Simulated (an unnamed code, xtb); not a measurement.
## CHF2OSi+: which of two structures lies lower

We compare I, a singlet given by its coordinates, with II, `O=C[Si+](F)F`, a singlet. Both are isolated ions in the gas phase, relaxed with PBE0-D3(BJ)/def2-SVP; the shapes shown needn't be the lowest conformers.

I (Å):

```yaml
atoms:
  - { symbol: C, position_ang: [-0.2430, 0.3468, 0.0552] }
  - { symbol: F, position_ang: [0.4819, -0.3624, 0.8226] }
  - { symbol: F, position_ang: [0.0635, -1.3260, -3.0294] }
  - { symbol: O, position_ang: [-0.7541, -0.1229, -0.9429] }
  - { symbol: Si, position_ang: [-1.1987, -1.6304, -2.1051] }
  - { symbol: H, position_ang: [-0.3689, 1.3997, 0.3622] }
```

Close contacts (Å): C1–F2 1.27, C1–O4 1.22, F3–Si5 1.59, O4–Si5 1.95, C1–H6 1.10.

II (Å):

```xyz
6

C    -0.4171   -1.3109   -0.4627
F    -2.5686    1.0998   -0.8530
F    -2.1129    0.2408    1.6052
O     0.0242   -1.9240    0.4290
Si   -1.7870    0.1082    0.0784
H    -0.2075   -1.3806   -1.5532
```

Which of the two would you expect CCSD(T)/def2-SVP + ΔMP2/def2-TZVPP electronic energies to favour?

Too close to call at this level: CCSD(T)/def2-SVP + ΔMP2/def2-TZVPP gives E(II) − E(I) = +1.23 kcal/mol.

Level by level:

```tsv
level	geometry	E(II) − E(I) (kcal/mol)	departure from the last row (kcal/mol)	job, with rough time for the two
PBE0-D3(BJ)/def2-SVP	PBE0-D3(BJ)/def2-SVP	+10.57	+9.34	optimisation, 69 s
HF/def2-SVP	PBE0-D3(BJ)/def2-SVP	+19.36	+18.13	part of the CCSD(T) run
MP2/def2-SVP	PBE0-D3(BJ)/def2-SVP	+6.91	+5.68	part of the CCSD(T) run
CCSD(T)/def2-SVP	PBE0-D3(BJ)/def2-SVP	+11.27	+10.04	single point
CCSD(T)/def2-SVP + ΔMP2/def2-TZVPP	PBE0-D3(BJ)/def2-SVP	+1.23		single point, 20 s
```

The largest departure from CCSD(T)/def2-SVP + ΔMP2/def2-TZVPP is that of HF/def2-SVP, 18.13 kcal/mol. Levels run at GFN2-xTB geometries aren't shown. The last row adds to CCSD(T) the change of the MP2 difference between the two basis sets, here −10.04 kcal/mol, a large step that makes the value less sure.

With harmonic frequencies from PBE0-D3(BJ)/def2-SVP (ideal gas, rigid rotor, one conformer each, 298.15 K, 1 atm): on the last row, ΔE + ΔZPE = +0.31 kcal/mol. A mode under 50 cm⁻¹ makes harmonic enthalpies and free energies unreliable, so none is given.

The correlated steps freeze 9 core orbitals. Run with the unnamed code; the last row on 1 thread of Arm Neoverse V1 on a shared host.

Timing: 14 timed runs behind this (inputs of 6 atoms), on one thread of Arm Neoverse V1. The machines were shared with other jobs. The unnamed code was a development build.
